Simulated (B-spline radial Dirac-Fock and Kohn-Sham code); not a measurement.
## Ionisation of each subshell: At⁺

System: the At⁺ ion, configuration [Xe] 4f14 5d10 6s2 6p4, inside a Watson sphere of charge -1 and radius 2.4 Å (a model of the Madelung potential; inside it an electron's potential energy is raised by 6.0 eV); nuclear rms radius 5.5391 fm (A = 210).

The computed values come from an atomic code on a B-spline grid: Dirac-Fock energy differences between relaxed states, corrected for Breit and QED terms. No correlation. Energies are counted from the vacuum level. Subshells whose hole state is unreliable or did not converge are left out.

All terms are in eV, carry their sign (relaxation lowers the binding energy) and add up to the binding energy; ⟨r⟩ is the mean radius of the orbital in the initial state.

```
subshell  −ε (Koopmans)  relaxation    Breit  self-energy  vacuum polarisation  binding energy  ⟨r⟩ (bohr)
      1s        96387.6      -98.28  -365.05      -249.51                55.87         95730.6       0.015
      2s        17632.0      -59.03   -43.38       -38.73                 8.25         17499.2       0.064
   2p1/2        16925.8      -64.31   -71.81        -2.01                 0.69         16788.3       0.052
   2p3/2        14322.1      -59.59   -40.54        -3.34                -0.27         14218.4       0.061
      3s         4379.6      -33.23    -8.20        -9.04                 1.90          4331.1       0.165
   3p1/2         4061.6      -34.61   -14.01        -0.67                 0.17          4012.5       0.156
   3p3/2         3467.6      -32.01    -7.29        -0.85                -0.08          3427.4       0.173
   3d3/2         2955.6      -35.40    -6.10         0.63                -0.09          2914.7       0.150
   3d5/2         2831.8      -34.51    -3.93         0.30                -0.08          2793.6       0.155
      4s         1075.2      -14.73    -1.71        -2.31                 0.49          1057.0       0.363
   4p1/2          934.8      -14.77    -3.05        -0.12                 0.04           916.9       0.363
   4p3/2          784.5      -13.35    -1.32        -0.16                -0.03           769.6       0.397
   4d3/2          556.7      -13.40    -0.85         0.19                -0.03           542.6       0.399
   4d5/2          528.4      -12.95    -0.36         0.11                -0.03           515.2       0.410
   4f5/2          230.0      -13.24     0.17         0.15                -0.02           217.1       0.414
   4f7/2          223.3      -13.01     0.38         0.13                -0.02           210.8       0.419
      5s          215.9       -5.02    -0.28        -0.48                 0.10           210.2       0.796
   5p1/2          163.5       -4.70    -0.50         0.00                 0.00           158.3       0.843
   5d3/2          55.20       -3.34    -0.02         0.05                -0.01           51.88       1.096
   5d5/2          51.03       -3.16     0.05         0.04                -0.01           47.95       1.132
      6s          27.67       -0.78    -0.03        -0.07                 0.02           26.81       1.969
      6p          12.65       -0.49    -0.02         0.01                 0.00           12.15       2.581
```

For the deepest level, K (1s), the Breit terms make up -0.381 % of the binding energy, QED -0.202 % and orbital relaxation -0.103 %.

Spin-orbit splittings: 2p 2570.0 eV, 3p 585.1 eV, 3d 121.1 eV, 4p 147.2 eV, 4d 27.44 eV, 4f 6.26 eV, 5d 3.93 eV.
